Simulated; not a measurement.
## Which is lower?

Two relaxed structures of CHBClF, closed shell (PBE0-D4/def2-TZVP; forces vanish, vibrations not checked).

A:

```json
{"atom": "B1", "x (Å)": "0.7872", "y (Å)": "0.1902", "z (Å)": "0.4541"}
{"atom": "C2", "x (Å)": "-0.4255", "y (Å)": "0.0906", "z (Å)": "-0.2260"}
{"atom": "F3", "x (Å)": "-1.2790", "y (Å)": "1.0344", "z (Å)": "-0.6025"}
{"atom": "Cl4", "x (Å)": "-0.8946", "y (Å)": "-1.5140", "z (Å)": "-0.6468"}
{"atom": "H5", "x (Å)": "1.8120", "y (Å)": "0.1989", "z (Å)": "1.0211"}
```

B:

```
5
angstrom
B -0.3713 0.8545 -0.0653
C 0.3230 -0.3405 0.0413
F -1.0113 1.9565 -0.1636
Cl -0.5149 -1.8529 -0.1192
H 1.3861 -0.4093 0.2236
```

Computed with an electronic-structure code (basis: def2-TZVPP); correlated methods freeze the cores. B3LYP uses VWN-RPA correlation.

Problem. Which structure is lower at CCSD(T), and by how much? (To be estimated.)

Solution. The calculation gives: B, by 51.61 kcal/mol (electronic energy, against the other). By their contacts, A is CHBClF ([BH][C]([F])[Cl]) and B is CHBClF ([F][B][CH][Cl]).

All methods give the same order:

```tsv
method	E(B) − E(A) (kcal/mol)
PBE-D4	-48.78
r2SCAN-D4	-50.41
PBE0-D4	-50.85
B3LYP-D4	-50.78
wB97M-V	-51.67
HF	-53.89
MP2	-54.22
CCSD	-52.29
CCSD(T)	-51.61
```

The T1 diagnostic stays at or below 0.014.

Labels in which every atom is bracketed show which atoms are joined, not bond orders.

For scale, one of the runs: CCSD(T)/def2-TZVPP, 149 basis functions, launched by `dft run in.yaml --threads 2 --pin off --events-out ev --progress --plain --max-ram 4352MiB`. Time: 13 s of wall clock on 2 CPU threads of an Intel Xeon Platinum 8488C; the host was shared. Peak host memory: 0.99 GiB.
